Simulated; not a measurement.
A run for the program: U-CCSD(T)/cc-pVDZ on BH6N (SMILES B.N), a point of a bond scan (R = 2.743 Å).

Input:
```yaml
crystal:
  periodic: [false, false, false]
  atoms:
    - {symbol: B, position_ang: [0.24110658, 0.71646625, 0.54143343]}
    - {symbol: H, position_ang: [1.06053104, 0.26654095, 1.30683230]}
    - {symbol: H, position_ang: [0.69017431, 1.54276761, -0.21704457]}
    - {symbol: H, position_ang: [-0.78508878, 1.06009332, 1.07861883]}
    - {symbol: N, position_ang: [-0.18885986, -0.56121119, -0.42410721]}
    - {symbol: H, position_ang: [-1.25138001, -2.60348298, 1.06729762]}
    - {symbol: H, position_ang: [0.61665346, -0.92530833, -0.92480236]}
    - {symbol: H, position_ang: [-0.88339810, -0.28033829, -1.11028583]}
basis:
  gaussian:
    orbitals: cc-pVDZ
correlation: {method: ccsd_t, electrons: outside_noble_gas}
scf: {omitted_lower_state_checks: [cluster_reference]}
magnetization: {spin_polarized: true, initial_magnetization: 0}
```

Program output:

```
WARN dft: RAYON_NUM_THREADS=1 ignored (pool sized by the plan → 1); use --threads N
Functional definition: HF
these checks for a lower state are left out or cut short: cluster_reference
integrals: 0.04 GiB planned
525 factors; integrals over basis functions are off by at most 1.4e-3 eV
mean field: 0.11 GiB planned
mean field evaluation 1: about -2234.8827 eV, gradient 2.3e1 eV
mean field evaluation 2: about -2234.9677 eV, gradient 2.3e1 eV
mean field evaluation 4: about -2240.0781 eV, gradient 3.1e0 eV
mean field evaluation 8: about -2240.2741 eV, gradient 3.4e-1 eV
mean field evaluation 16: about -2241.0068 eV, gradient 4.6e0 eV
mean field evaluation 32: about -2244.1746 eV, gradient 6.6e-1 eV
mean field evaluation 64: about -2234.5729 eV, gradient 2.3e1 eV
mean field evaluation 96: about -2240.2754 eV, gradient 9.6e-4 eV
mean field -2244.26851475 eV, -82.4753466971 hartree, gradient 1.9e-6 eV, S^2 0.995233; 7 other end points of the search recorded, 0 dependent functions left out
2 core orbitals not correlated
reference -2244.26851475 eV, -82.4753466971 hartree; 7, 7 occupied and 49, 49 virtual orbitals, 525 factors
second order -7.04384288 eV of doubles, -0.00000000 eV of singles
coupled cluster: 0.17 GiB planned
cycle   1  -7.81772240 eV  change   -7.7e-1 eV  update   7.2e-2
cycle   2  -8.11899542 eV  change   -3.0e-1 eV  update   2.8e-2
cycle   3  -8.16336672 eV  change   -4.4e-2 eV  update   2.2e-2
cycle   4  -8.18418631 eV  change   -2.1e-2 eV  update   1.6e-2
cycle   5  -8.19219590 eV  change   -8.0e-3 eV  update   7.5e-3
cycle   6  -8.19460130 eV  change   -2.4e-3 eV  update   2.8e-3
cycle   7  -8.19553365 eV  change   -9.3e-4 eV  update   1.8e-3
cycle   8  -8.19586041 eV  change   -3.3e-4 eV  update   1.2e-3
cycle   9  -8.19593833 eV  change   -7.8e-5 eV  update   1.0e-3
cycle  10  -8.19648188 eV  change   -5.4e-4 eV  update   7.6e-4
cycle  11  -8.19690488 eV  change   -4.2e-4 eV  update   5.7e-4
cycle  12  -8.19681581 eV  change    8.9e-5 eV  update   4.2e-4
cycle  13  -8.19689541 eV  change   -8.0e-5 eV  update   2.7e-4
cycle  14  -8.19692364 eV  change   -2.8e-5 eV  update   1.1e-4
cycle  15  -8.19703944 eV  change   -1.2e-4 eV  update   4.6e-5
cycle  16  -8.19705969 eV  change   -2.0e-5 eV  update   1.7e-5
cycle  17  -8.19705816 eV  change    1.5e-6 eV  update   6.6e-6
coupled cluster: 0.17 GiB planned
perturbative correction -0.19846402 eV, -0.0072934181 hartree
Total energy: -2252.66403692 eV, -82.7838764464 hartree
Checks for a lower state left out: cluster_reference
```

The run converged. Its determinant has ⟨S²⟩ = 1.00, a mixture of spin states.

Cost: very roughly 4 core-seconds.
